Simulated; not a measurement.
Pa III, 89 electrons, occupied as [Rn] 5f2 7s1 (not the ground configuration). Method: Dirac Kohn-Sham, LDA (Slater exchange, Perdew-Zunger correlation), spin-unpolarised, spherical densities, finite nucleus; open shells are shared between the two j in proportion to 2j + 1; Fermi nuclear charge, rms radius 5.6995 fm; computed with a radial shooting solver on a logarithmic mesh with Libxc functionals.

Normalised radial functions P(r) = r R(r) (large component), r in bohr:

```
   r/bohr * 6d3/2 (the largest magnitude, 0.686, reaches the edge; | marks zero)
 0.001209                             *
 0.001419                             *
 0.001652                             *
 0.001939                             *
 0.002275                             *
 0.002648                             *
 0.003108                             *
 0.003647                             *
 0.004246                             *
 0.004983                             *
 0.005847                             *
 0.006807                             *
 0.007988                             *
   0.0093                             *
  0.01091                             *
  0.01281                             *
  0.01491                             *
   0.0175                             |*
  0.02053                             |*
   0.0239                             |*
  0.02805                             |*
  0.03292                             | *
  0.03832                             |  *
  0.04497                             |  *
  0.05235                             |   *
  0.06143                             |    *
  0.07209                             |    *
  0.08393                             |     *
  0.09849                             |    *
   0.1156                             |   *
   0.1346                             | *
   0.1579                             *
   0.1838                          *  |
   0.2157                       *     |
   0.2531                     *       |
   0.2947                     *       |
   0.3458                        *    |
   0.4058                            *|
   0.4725                             |   *
   0.5544                             |        *
   0.6507                             |           *
   0.7575                             |           *
   0.8889                             |       *
    1.035                             | *
    1.214                       *     |
    1.425              *              |
    1.659        *                    |
    1.947   *                         |
    2.285  *                          |
     2.66   *                         |
    3.121       *                     |
    3.663            *                |
    4.264                 *           |
    5.004                     *       |
    5.825                         *   |
    6.836                           * |
    8.022                            *|
    9.339                             *
    10.96                             *
```

6d3/2 (empty): eigenvalue -15.646 eV, 3 radial nodes at r = 0.154, 0.416, 1.08 bohr, <r> = 2.70 bohr, 90 % of the charge inside 4.01 bohr.

Time and hardware: the calculation behind this needed 5.7 s of wall time on one thread (processor not recorded).
